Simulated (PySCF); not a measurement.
Excitations are Tamm–Dancoff values on a coarser integration grid. The basis has no diffuse functions, so Rydberg states are missing or too high.

Z-matrix (Å, degrees):
```
B
H 1 1.1896
C 1 1.5037 2 130.03
H 3 1.0752 1 138.52 2 0.00
B 3 1.4152 4 149.22 1 -180.00
B 5 1.5496 3 120.34 4 180.00
H 6 1.1782 5 159.30 3 179.99
```
Charge 0, multiplicity 1.

**Question.** What HOMO, HOMO–LUMO gap, total energy, S1 oscillator strength, LUMO, T1 excitation (TDA), dipole moment and S1 excitation (TDA) does PySCF with PBE0-D3(BJ)/def2-TZVP give?

**Answer.** 
```json
{
 "HOMO": "-7.41 eV",
 "HOMO–LUMO gap": "4.76 eV",
 "total_energy": "-3108.88 eV",
 "S1 oscillator strength": "0.000",
 "LUMO": "-2.65 eV",
 "T1 excitation (TDA)": "2.39 eV",
 "dipole_moment": "0.62 D",
 "S1 excitation (TDA)": "2.99 eV"
}
```
